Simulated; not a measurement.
C2H3NOSe (`NC(O)=C=[Se]`): the same geometry under several functionals.

```yaml
crystal:
  periodic: [false, false, false]
  atoms:
    - {symbol: N, position_ang: [0.379054, -0.173707, 1.262476]}
    - {symbol: C, position_ang: [-0.105557, -0.191671, -0.036710]}
    - {symbol: O, position_ang: [-0.412578, -1.454805, -0.444248]}
    - {symbol: C, position_ang: [-0.288437, 0.880823, -0.781016]}
    - {symbol: Se, position_ang: [-0.628505, 2.291678, -1.677855]}
    - {symbol: H, position_ang: [1.225220, -0.717976, 1.379069]}
    - {symbol: H, position_ang: [0.480053, 0.756160, 1.638218]}
    - {symbol: H, position_ang: [-0.557049, -1.447502, -1.395733]}
basis:
  gaussian: {orbitals: def2-TZVPP}
hamiltonian: {xc: pbe, dispersion: d4}
output: {forces: true, orbitals: {seedname: orbitals}}
```

```sh
$ dft run in.yaml --threads 4 --pin off --events-out ev --progress --plain --max-ram 10444MiB
```

Shortened log:

```
Functional definition: PBE
1230 factors; their error is unknown
mean field evaluation 1: about -70968.1690 eV, gradient 1.1e2 eV
mean field evaluation 2: about -70678.1619 eV, gradient 3.2e2 eV
mean field evaluation 4: about -70979.8859 eV, gradient 7.9e1 eV
mean field evaluation 8: about -70993.7811 eV, gradient 7.0e-1 eV
mean field evaluation 16: about -70993.7419 eV, gradient 2.0e-3 eV
mean field -70993.74192346 eV, -2608.9718944004 hartree, gradient 9.0e-6 eV, S^2 0.000000; 1 other end points of the search recorded, 0 dependent functions left out
reference -70993.74195778 eV, -2608.9718956619 hartree; 32, 32 occupied and 182, 182 virtual orbitals, 1230 factors
Total energy: -70993.91281293 eV, -2608.9781744728 hartree
Atom 0 at     0.379054    -0.173707     1.262476 Å, force    -0.163798    -0.143379     0.248469 eV/Å
Atom 1 at    -0.105557    -0.191671    -0.036710 Å, force     0.047192     0.145272     0.098443 eV/Å
Atom 2 at    -0.412578    -1.454805    -0.444248 Å, force    -0.132200    -0.725265     0.267868 eV/Å
Atom 3 at    -0.288437     0.880823    -0.781016 Å, force     0.059803     0.069669    -0.079427 eV/Å
Atom 4 at    -0.628505     2.291678    -1.677855 Å, force    -0.125800     0.505311    -0.312442 eV/Å
Atom 5 at     1.225220    -0.717976     1.379069 Å, force     0.347822    -0.167464     0.074428 eV/Å
Atom 6 at     0.480053     0.756160     1.638218 Å, force     0.024856     0.306840     0.160410 eV/Å
Atom 7 at    -0.557049    -1.447502    -1.395733 Å, force    -0.057875     0.009015    -0.457747 eV/Å
Dipole moment:     0.288238    -0.118441     0.078229 e Å
```

Hardware: 4 threads of an Intel Xeon Platinum 8488C on a shared host. Wall time 1.6 s, peak host memory 0.27 GiB.

Changing it to `hamiltonian: {xc: {name: B3LYP}, dispersion: d4}` (abridged; 2.6 s):

```
Functional definition: B3LYP
mean field evaluation 16: about -71010.8397 eV, gradient 7.3e-3 eV
mean field -71010.83970734 eV, -2609.6002263687 hartree, gradient 5.4e-5 eV, S^2 0.000000
Total energy: -71011.11564910 eV, -2609.6103670416 hartree
Atom 0 force     0.102598     0.018718     0.220815 eV/Å
Atom 1 force    -0.025061     0.343458    -0.086221 eV/Å
Atom 2 force    -0.088197    -0.331150    -0.147125 eV/Å
Atom 3 force     0.064830    -0.239548     0.139648 eV/Å
Atom 4 force    -0.070742     0.282966    -0.177793 eV/Å
Atom 5 force     0.017253     0.002592     0.041478 eV/Å
Atom 6 force     0.014488    -0.013501     0.034449 eV/Å
Atom 7 force    -0.015169    -0.063536    -0.025250 eV/Å
Dipole moment:     0.293478    -0.102832     0.061408 e Å
```

Changing it to `hamiltonian: {xc: pbe0, dispersion: d4}` and no forces (abridged; 1.8 s):

```
Functional definition: PBE0
mean field evaluation 16: about -70995.7021 eV, gradient 5.7e-4 eV
mean field -70995.70210057 eV, -2609.0439295807 hartree, gradient 2.7e-5 eV, S^2 0.000000
Total energy: -70995.84694444 eV, -2609.0492524949 hartree
```

B3LYP takes the VWN-RPA correlation (the form of Gaussian; ORCA's B3LYP/G).
